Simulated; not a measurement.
Several starts with the same atoms were relaxed. Si(OEt)4, drawn as CCO[Si](OCC)(OCC)OCC. Multiplicity 1 throughout.

Each start was first relaxed at a cheaper level, as named. Atoms are numbered as in the pre-relaxed start A:

```xyz
33

C      2.9957     1.3695     0.0489
C      1.8376     1.9939     0.8128
O      0.8782     1.0374     1.1988
Si    -0.1195     0.1865     0.2390
O     -1.1981    -0.5053     1.2338
C     -1.8420     0.0554     2.3557
C     -2.3118    -1.0612     3.2761
O     -0.6867     1.2433    -0.8537
C     -1.3764     0.9794    -2.0548
C     -1.2118     2.1611    -2.9989
O      0.5215    -1.0308    -0.6232
C      0.9296    -2.3004    -0.1661
C      1.0202    -3.2549    -1.3472
H      3.7231     2.1323    -0.2160
H      2.6186     0.8987    -0.8548
H      3.4792     0.6110     0.6594
H      1.3521     2.7560     0.1951
H      2.1935     2.4563     1.7397
H     -1.1476     0.7189     2.8791
H     -2.6957     0.6510     2.0106
H     -2.9881    -1.7234     2.7420
H     -2.8275    -0.6411     4.1355
H     -1.4593    -1.6408     3.6197
H     -2.4365     0.8188    -1.8245
H     -0.9798     0.0665    -2.5086
H     -1.7545     1.9770    -3.9221
H     -0.1596     2.3092    -3.2267
H     -1.5952     3.0650    -2.5330
H      0.2105    -2.6680     0.5717
H      1.9067    -2.2030     0.3223
H      1.7265    -2.8741    -2.0803
H      1.3498    -4.2335    -1.0087
H      0.0471    -3.3505    -1.8214
```
Charge 0, spin multiplicity 1.

Method: PBE0/def2-SVP, restricted.

```
                                                                                     start  first stationary point  final structure  point group; torsions C1-C2-O3-Si4, C2-O3-Si4-O5 (°)  ΔE (kcal/mol)
-  ---------------------------------------------------------------------------------------  ----------------------  ---------------  ----------------------------------------------------  -------------
A  torsions set: C1-C2-O3-Si4 = 180 deg, C2-O3-Si4-O5 = -60 deg; pre-relaxed with GFN2-xTB       very flat minimum       same bonds                                         C1; -83, -167            0.0
B    torsions set: C1-C2-O3-Si4 = 60 deg, C2-O3-Si4-O5 = 60 deg; pre-relaxed with GFN2-xTB       very flat minimum       same bonds                                            C1; 94, 76            0.1
C                       reference geometry (rough xTB geometry); pre-relaxed with GFN2-xTB       very flat minimum       same bonds                                         S4; 165, -167            0.2
```

ΔE is the electronic energy of the final structure above the lowest one found. Bonds are judged by distance (1.2 times the sum of covalent radii, 1.32 for bridging hydrogen, 1.5 where pieces are held stiffly; atoms across a flat four-ring of two O, N, S or halogen bridges, and doubly bridged s-block atoms, are not joined). These are local relaxations, not a global search.
